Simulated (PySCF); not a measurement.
# Excitation energy of Rn+ by level of theory

Rn+ [Xe] 4f14 5d10 6s2 6p5 (2P) → Rn+ [Xe] 4f14 5d10 6s2 6p4 6d1 (high-spin determinant), as a difference of total energies. Calculation: PySCF 2.14, in aug-cc-pwCVTZ-DK3; scalar relativity by spin-free X2C-1e. Correlated levels: valence: [Xe] 4f14 5d10 frozen. The calculations carry no spin-orbit coupling.

| method | excitation energy (eV) |
| --- | --- |
| UHF | 10.916 |
| MP2 (valence) | 11.380 |
| SCS-MP2 (valence) | 11.486 |
| CCSD (valence) | 11.335 |
| CCSD(T) (valence) | 11.320 |

Task: How much does correlation contribute at CCSD(T) (valence)?

Result: 11.320 − (10.916) = 0.404 eV, measured against UHF.

Spin-orbit coupling is strong in these open shells (close to jj coupling). The scalar numbers leave it out and a first-order estimate fails, so it can dominate the gap to the real levels.

The promoted electron is Rydberg-like, and one or two diffuse shells describe it only roughly, which tends to raise the upper state.

One determinant can mix LS terms or lose the atom's symmetry, so its energy needn't be that of a pure term.
